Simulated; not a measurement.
`[CH3][In]([NH2])[SiH2][TeH]` → `[SiH2]` + `[CH3][In]([NH2])[TeH]` at 500 K and 1 bar (silylene formation by 1,1-elimination).

Computed with an electronic-structure code on PBE0-D4/def2-TZVP structures; ΔE is electronic, products minus reactants. CCSD(T)/CBS adds triple-zeta CCSD(T) − MP2 to the extrapolated MP2 energy (def2 sets, frozen cores). This one scheme is used for every species. def2 core potentials past Kr. For In, Te outer-core shells are correlated without core-valence functions, which leaves a few kJ/mol of doubt a bond. One conformer a species, not always the lowest.

```json
{"species": "`[CH3][In]([NH2])[SiH2][TeH]`", "CCSD(T)/CBS energy (Eh)": "-844.22416", "H − E (kJ/mol)": "290.8", "S (J/(mol·K))": "569.4"}
{"species": "`[SiH2]`", "CCSD(T)/CBS energy (Eh)": "-290.19011", "H − E (kJ/mol)": "48.0", "S (J/(mol·K))": "226.5"}
{"species": "`[CH3][In]([NH2])[TeH]`", "CCSD(T)/CBS energy (Eh)": "-553.95599", "H − E (kJ/mol)": "229.8", "S (J/(mol·K))": "478.4"}
```

H − E and S are ideal-gas, rigid-rotor, harmonic terms from PBE0-D4/def2-TZVP, for one conformer and one mirror image of each species. 1 Eh = 2625.50 kJ/mol, R = 8.31446 J/(mol·K).

Problem. By hand: ΔE, ΔH, ΔS and ΔG.

Solution. ΔE = (-290.19011) + (-553.95599) − (-844.22416) = 0.07806 Eh = 204.9 kJ/mol. Δ(H − E) = 48.0 + 229.8 − 290.8 = -13.0, so ΔH = 191.9 kJ/mol. ΔS = 226.5 + 478.4 − 569.4 = 135.5 J/(mol·K). ΔG = 191.9 − 500 × (135.5)/1000 = 124.2 kJ/mol.

Problem. By hand: the equilibrium constant, and the temperature at which ΔG would vanish if ΔH and ΔS stayed fixed.

Solution. log₁₀ K = −ΔG/(RT ln 10) = -13.0. ΔG = 0 at ΔH/ΔS = 1416 K.

The number of gas molecules changes by +1, which sets the sign of ΔS. A doubt of 5 kJ/mol in ΔE shifts log₁₀ K by 0.5 here. Other conformers and mirror images would add mixing entropy, several J/(mol·K) or more a flexible species. Modes under 60 cm⁻¹, often nearly free rotors, make the harmonic entropy too high. These are equilibria of isolated gas molecules and say nothing of rates. Largest T1 diagnostic: 0.014 (customary marks: 0.02 for closed shells, 0.045 for open ones).

Wall-clock times of runs on species here (3 to 13 atoms): PBE0-D4/def2-TZVP relaxation (3 runs), 1.3 s to 2.8 min each on 2 threads, plus one NVIDIA H100 GPU for 2 of the runs; PBE0-D4/def2-TZVP vibrational analysis (3 runs), 0.9 s to 2.4 min each on 2 threads, plus one NVIDIA H100 GPU for 2 of the runs. The processor was AMD EPYC 7R13 (where recorded). Some hosts and some GPUs were shared, and the program was a development build.
